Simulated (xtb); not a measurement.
xtb input:

```bash
xtb mol.xyz --gfn 2 --sp --chrg 1 --uhf 0
```
mol.xyz:
```
2

Se    -0.00000000    -0.00000000    -0.68077172
Cl     0.00000000     0.00000000     1.36154344
```

**Question.** What final total energy does it print?

**Answer.** -7.21142 Eh (GFN2-xTB).

This is an excited singlet: at this geometry the triplet lies 1.04 eV lower at CCSD(T)/CBS(def2-TZVPPD,def2-QZVPPD).
